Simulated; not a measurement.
The numbers below are computed, except where a source is named.
Question: Cn I, 112 electrons, occupied as [Rn] 5f14 6d10 7s1.5 7p0.5 (fractional occupations, a model configuration). Level of theory: Dirac Kohn-Sham, PBE, spin-unpolarised, spherical densities, finite nucleus; open shells are shared between the two j in proportion to 2j + 1; Fermi nuclear charge, rms radius 6.07 fm (estimated from 0.836 A^(1/3) + 0.57 fm) (a radial shooting solver on a logarithmic mesh with Libxc functionals).

Spin-orbit splittings of the eigenvalues, e(l+1/2) - e(l-1/2), with zeta = 2 splitting/(2l+1) and mean radii in bohr:

shell  occ.  splitting (eV)  zeta (eV)  <r> j=l-1/2  <r> j=l+1/2
2p        6           10840       7227      0.03121      0.04461
3p        6            2619       1746      0.09862       0.1225
3d       10               ?          ?       0.1044       0.1109
4p        6           745.5      497.0       0.2246       0.2681
4d       10           120.4      48.18       0.2595       0.2710
4f       14           35.41      10.12       0.2503       0.2557
5p        6           212.9      142.0       0.4610       0.5466
5d       10           30.15      12.06       0.5783       0.6040
5f       14           6.314      1.804       0.7031       0.7201
6p        6           43.79      29.19       0.9940        1.232
6d       10           3.212      1.285        1.655        1.807
7p      0.5           2.331      1.554        3.244        5.143

Estimate the 3d splitting.

Answer: 447.7 eV (zeta = 179.1 eV).

Cost: the calculation behind this took 0.3 s of wall time on one thread (processor not recorded).
